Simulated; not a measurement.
`B[SiH](O)OC` + `C[SiH2]N(C)[SiH3]` → `BN([SiH3])[SiH2]C` + `CO[SiH](C)O`  (redistribution)

Isolated molecules relaxed with PBE0-D4/def2-TZVP; ΔE leaves out vibrations. CBS: MP2 limit from def2 TZ/QZ plus the TZ coupled-cluster correction, frozen cores. DFT in def2-TZVPP. B3LYP here is the variant with VWN-RPA as its local correlation; programs differ in this. Each species was taken in one conformer, which may not be the lowest.

`B[SiH](O)OC`:

```xyz
12

B     1.520   -1.073   -1.359
Si    0.435   -0.545    0.249
O     1.384    0.069    1.453
O    -0.631    0.538   -0.376
C    -1.797    0.988    0.277
H     2.290   -0.292   -1.842
H     1.442   -2.145   -1.883
H    -0.327   -1.613    0.951
H     2.027    0.733    1.199
H    -2.283    0.181    0.837
H    -2.496    1.359   -0.476
H    -1.565    1.802    0.970
```

`C[SiH2]N(C)[SiH3]`:

```xyz
16

C    -1.414   -1.293   -1.397
Si   -0.684    0.379   -0.998
N     0.361    0.327    0.379
C    -0.248    0.044    1.677
Si    2.030    0.756    0.390
H    -2.088   -1.215   -2.255
H    -1.991   -1.692   -0.560
H    -0.629   -2.012   -1.642
H    -1.810    1.328   -0.745
H     0.121    0.880   -2.142
H    -1.162   -0.546    1.564
H    -0.511    0.959    2.220
H     0.428   -0.541    2.310
H     2.281    2.044    1.101
H     2.810   -0.290    1.110
H     2.504    0.873   -1.011
```

`BN([SiH3])[SiH2]C`:

```xyz
15

B    -0.105   -1.856    0.170
N    -0.109   -0.600   -0.463
Si   -1.186   -0.227   -1.791
Si    1.010    0.625    0.128
C     0.503    1.248    1.805
H     0.665   -2.055    1.073
H    -0.859   -2.720   -0.181
H    -0.410    0.011   -3.036
H    -2.121   -1.360   -1.982
H    -1.945    1.014   -1.480
H     2.380    0.055    0.167
H     0.978    1.733   -0.869
H    -0.499    1.681    1.772
H     0.502    0.433    2.532
H     1.197    2.017    2.156
```

`CO[SiH](C)O`:

Z-matrix (Å, degrees):
```
C
O 1 1.406
H 1 1.098 2 111.7
H 1 1.092 2 108.6 3 119.3
H 1 1.096 2 111.3 3 -121.6
Si 2 1.640 1 123.5 3 48.9
O 6 1.648 2 112.4 1 63.2
C 6 1.845 2 106.7 1 -178.4
H 6 1.494 2 108.0 1 -55.4
H 7 0.957 6 117.8 2 -90.8
H 8 1.093 6 110.1 2 -63.8
H 8 1.092 6 110.8 2 176.6
H 8 1.092 6 110.8 2 55.9
```

Problem. Is it downhill or uphill in electronic energy at CCSD(T)/CBS, and by how much? (An estimate is asked.)

Solution. The program gave: Downhill: ΔE = -60.2 kcal/mol.

Problem. What do these levels give: PBE-D4, PBE0-D4, B3LYP-D4, ωB97M-V, B2PLYP, PBE, B3LYP, MP2/def2-TZVPP, MP2/def2-QZVPP, HF/CBS(def2), MP2/CBS(def2), CCSD/CBS(def2)? (An estimate is asked.)

Solution. The calculation gave: PBE-D4 -58.3, PBE0-D4 -59.1, B3LYP-D4 -59.3, ωB97M-V -61.3, B2PLYP -60.3, PBE -58.2, B3LYP -59.2, MP2/def2-TZVPP -62.0, MP2/def2-QZVPP -62.3, HF/CBS(def2) -58.5, MP2/CBS(def2) -62.4, CCSD/CBS(def2) -59.8 kcal/mol.

Largest T1 diagnostic among the species: 0.012.

From PBE to PBE0 (25 % exact exchange), in def2-TZVPP and without D4, ΔE moves by −0.8 kcal/mol. In def2-TZVPP, CCSD(T) changes the Hartree–Fock value by −1.5 kcal/mol (the triples alone add −0.4 kcal/mol) and MP2 changes it by −3.7 kcal/mol.

Wall-clock times of runs on species here (12 to 16 atoms): PBE0-D4/def2-TZVPP single point (4 runs), 1.6 to 13 s each on 2 to 4 threads, plus one NVIDIA H100 GPU for 3 of the runs; B3LYP-D4/def2-TZVPP single point (4 runs), 3 to 12 s each on 2 to 4 threads, plus one NVIDIA H100 GPU for 3 of the runs; B97M-V/def2-TZVPP single point (2 runs), 3.1 to 3.6 s each on one NVIDIA H100 GPU, with 2 threads; MP2/def2-QZVPP single point (4 runs), 3.6 to 17 s each on 2 to 4 threads, plus one NVIDIA H100 GPU for 3 of the runs; CCSD(T)/def2-TZVPP single point (4 runs), 5.5 to 51 s each on 2 to 4 threads, plus one NVIDIA H100 GPU for 3 of the runs; PBE0-D4/def2-TZVP vibrational analysis (2 runs), 88 to 90 s each on one NVIDIA H100 GPU, with 2 threads. They ran on AMD EPYC 7R13 or Intel Xeon 6975P-C. The hosts and some GPUs were shared, and the program was a development build.
